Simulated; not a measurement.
`[CH3][AlH][SiH2][AlH2]` + `[SiH3][O][GeH3]` → `[CH3][AlH][O][SiH3]` + `[AlH2][SiH2][GeH3]`  (redistribution)

Calculated with an electronic-structure code (gas phase, PBE0-D4/def2-TZVP geometries, no zero-point term in ΔE). CCSD(T)/CBS adds triple-zeta CCSD(T) − MP2 to the extrapolated MP2 energy (def2 sets, frozen cores). Functionals use def2-TZVPP. B3LYP here is the variant with VWN-RPA as its local correlation; programs differ in this. For Ge outer-core shells are correlated without core-valence functions, which leaves a few kJ/mol of doubt a bond. Scalar relativity is left out up to krypton. Each species was taken in one conformer, which may not be the lowest.

(1) Is it downhill or uphill in electronic energy at CCSD(T)/CBS, and by how much? (Best estimate.)

(2) What do these levels give: B3LYP-D4, ωB97X-V, ωB97M-V, r2SCAN, HF/def2-TZVPP, MP2/def2-TZVPP, SCS-MP2/def2-TZVPP, CCSD(T)/def2-TZVPP, HF/def2-QZVPP, MP2/def2-QZVPP, SCS-MP2/def2-QZVPP, MP2/CBS(def2)? (An estimate is asked.)

Largest T1 diagnostic among the species: 0.013.

Answers

(1) The calculation gave: Downhill: ΔE = -1.44 eV.

(2) The calculation gave: B3LYP-D4 -1.45, ωB97X-V -1.39, ωB97M-V -1.46, r2SCAN -1.43, HF/def2-TZVPP -1.42, MP2/def2-TZVPP -1.45, SCS-MP2/def2-TZVPP -1.42, CCSD(T)/def2-TZVPP -1.40, HF/def2-QZVPP -1.42, MP2/def2-QZVPP -1.48, SCS-MP2/def2-QZVPP -1.44, MP2/CBS(def2) -1.49 eV.

From PBE to PBE0 (25 % exact exchange), in def2-TZVPP and without D4, ΔE moves by −0.04 eV.

Wall-clock times of runs on species here (9 to 12 atoms): PBE0-D4/def2-TZVPP single point (4 runs), 1.8 to 6 s each on 2 to 4 threads; PBE0-D4/def2-TZVP vibrational analysis (3 runs), 61 s to 3.6 min each on 2 threads. The processor was Arm Neoverse V2 (where recorded). Some hosts were shared, so the times are rough. The program was a development build.
